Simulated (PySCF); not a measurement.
# Fl¹¹⁰⁺ (flerovium, charge +110): Hartree-Fock from Schrödinger to Dirac-Coulomb-Breit

Occupied: 1s1/2, 2s1/2. Hartree-Fock calculated with PySCF 2.14 in an even-tempered Gaussian basis (15 s from 45 bohr⁻², ratio 2.7; 14 p from 54 bohr⁻², ratio 2.7), Gaussian nucleus throughout. NR is non-relativistic, sf-X2C the spin-free one-electron X2C Hamiltonian, X2C adds the bare one-electron spin-orbit term, X2C-SNSO screens it by Boettger's factors, DC is four-component Dirac-Coulomb, and the Gaunt and Breit terms are added at first order (total energies over the DC spinors, levels after relaxing the spinors in that mean field). QED terms are absent. Levels marked empty are virtual spinors of this ion.

| Hamiltonian | E (hartree) |
| --- | --- |
| NR | -16063.1449 |
| sf-X2C | -20669.2117 |
| X2C | -20669.2117 |
| X2C-SNSO | -20669.2117 |
| DC | -20692.9959 |
| DC+Gaunt | -20659.1465 |
| DC+Breit | -20660.0228 |

| level (eV) | NR | sf-X2C | X2C | X2C-SNSO | DC | DC+Gaunt | DC+Breit |
| --- | --- | --- | --- | --- | --- | --- | --- |
| 1s1/2 | -173626.8 | -220022.4 | -220022.4 | -220022.4 | -220568.9 | -219770.1 | -219781.6 |
| 2s1/2 | -42509.1 | -57258.4 | -57258.4 | -57258.4 | -57351.0 | -57237.6 | -57249.4 |
| 2p1/2 (empty) | -41858.3 | -46261.2 | -56536.3 | -56237.8 | -56395.0 | -56197.4 | -56215.4 |
| 2p3/2 (empty) | -41858.3 | -46261.2 | -43505.0 | -43546.8 | -43562.2 | -43483.9 | -43503.6 |
| 3s1/2 (empty) | -18503.9 | -23415.5 | -23415.5 | -23415.5 | -23440.5 | -23410.5 | -23415.2 |

Q: How large are the two-electron picture-change error of X2C and the Breit correction in the total energy?

A: X2C-1e lies 23.7842 hartree above Dirac-Coulomb; Gaunt adds 33.8494 and the full Breit term 32.9731 hartree.

```tsv
interval (eV)	X2C	X2C-SNSO	DC	DC+Gaunt	DC+Breit
2p3/2 − 2p1/2	13030	12690	12830	12710	12710
```

Weight of the small component: 1s1/2 0.217, 2s1/2 0.0561, 2p1/2 0.0563, 2p3/2 0.0432, 3s1/2 0.0229.

The whole ladder took 40 s of wall time on 1 thread of Neoverse-V2 (shared host), launched as `OMP_NUM_THREADS=1 python relrun3.py TASK.json OUT` (a driver that calls PySCF for each Hamiltonian).
